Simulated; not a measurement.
Question: Isoelectronic series with 15 electrons, each ion in its NIST ground configuration. All-electron calculation, Dirac Kohn-Sham, PBEsol, spin-unpolarised, spherical densities, point nucleus; open shells fill j = l - 1/2 first. Program: a radial shooting solver on a logarithmic mesh with Libxc functionals. Total energies (hartree) and mean radii <r> (bohr):

| ion | configuration | E (hartree) | 3p3/2 | 3p1/2 | 3s1/2 |
|---|---|---|---|---|---|
| I38+ | [Ne] 3s2 3p3 | -5886.62206 | 0.2761 | 0.2679 | 0.2818 |
| Pm46+ | [Ne] 3s2 3p3 | -8014.6331 | 0.2331 | 0.2237 | 0.2365 |
| Tm54+ | [Ne] 3s2 3p3 | -10527.0981 | 0.2013 | 0.1906 | 0.2024 |
| At70+ | [Ne] 3s2 3p3 | -16870.3525 | 0.1572 | 0.1437 | 0.1538 |
| Np78+ | [Ne] 3s2 3p3 | -20825.5936 | 0.1413 | 0.1261 | 0.1355 |
| Md86+ | [Ne] 3s2 3p3 | -25435.1930 | 0.1280 | 0.1110 | 0.1197 |
| Mt94+ | [Ne] 3s2 3p3 | -30869.9935 | 0.1167 | 0.09752 | 0.1057 |

Estimate the row of Ir62+ ([Ne] 3s2 3p3).

Answer: E (hartree) -13461.7943; 3p3/2 0.1767; 3p1/2 0.1647; 3s1/2 0.1756.

Run times: 8 timed runs behind this took 0.08 s of wall time each, on one thread (processor not recorded).
